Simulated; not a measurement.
All-electron atom: Ra37+ in [Kr] 4d10 4f5.

All-electron calculation, non-relativistic Kohn-Sham, TPSS, spin-polarised, spherical densities, point nucleus; open shells are filled with parallel spins first (spin-orbit coupling, left out, can overturn this in heavy ions); meta-GGA in the generalised Kohn-Sham scheme; relativity is left out, which matters for an element this heavy. Program: a radial shooting solver on a logarithmic mesh with Libxc functionals.

Energy parts (eV):
part                       energy
total                  -607849.90
kinetic                 607766.04
electron-nucleus      -1368106.42
Hartree                 161967.55
exchange-correlation     -9477.08

Orbitals (lengths in bohr, moments of r in powers of bohr; r(90%) holds 90 % of the orbital's charge):
orbital	occ.	eigenvalue (eV)	<1/r>	r(90%)	<r>
1s down	1	-93019.34	87.46	0.0305	0.01719
1s up	1	-93019.32	87.46	0.0305	0.01719
2s up	1	-17124.12	20.69	0.110	0.07206
2s down	1	-17123.84	20.69	0.110	0.07206
2p up	3	-16582.16	20.73	0.0980	0.06081
2p down	3	-16581.99	20.73	0.0980	0.06081
3s up	1	-5272.571	8.159	0.260	0.1791
3s down	1	-5263.675	8.170	0.260	0.1790
3p up	3	-5013.958	8.114	0.252	0.1701
3p down	3	-5005.867	8.125	0.252	0.1699
3d up	5	-4534.163	8.045	0.227	0.1477
3d down	5	-4528.240	8.055	0.227	0.1475
4s up	1	-2195.456	3.879	0.519	0.3671
4s down	1	-2186.405	3.868	0.520	0.3677
4p up	3	-2077.233	3.816	0.521	0.3646
4p down	3	-2067.899	3.804	0.522	0.3653
4d up	5	-1861.632	3.698	0.519	0.3556
4d down	5	-1851.468	3.685	0.520	0.3566
4f up	5	-1579.352	3.512	0.495	0.3298
4f down	0	-1566.917	3.503	0.497	0.3310
5s up	0	-1187.527	2.153	0.903	0.6528
5s down	0	-1183.730	2.145	0.905	0.6544
5p up	0	-1132.761	2.109	0.917	0.6600
5p down	0	-1128.973	2.101	0.919	0.6617

The highest occupied level is 4f up at -1579.4 eV. Spin moment in Bohr magnetons: 5. Summed over all electrons, <r^2> = 3.840 bohr^2, which gives a Langevin (diamagnetic) susceptibility term of -3.04 x 10^-6 cm^3/mol. For comparison, the ionisation energy in NIST's Atomic Spectra Database is 1610 eV (theoretical). In exact Kohn-Sham theory the highest level is minus the ionisation energy, but local and semilocal functionals leave it too shallow, through self-interaction and a potential that decays too fast; potentials with the right tail come closer. The density falls to 0.001 e/bohr^3 at r = 1.04 bohr.

The run behind this took 0.17 s of wall time on one thread (processor not recorded).
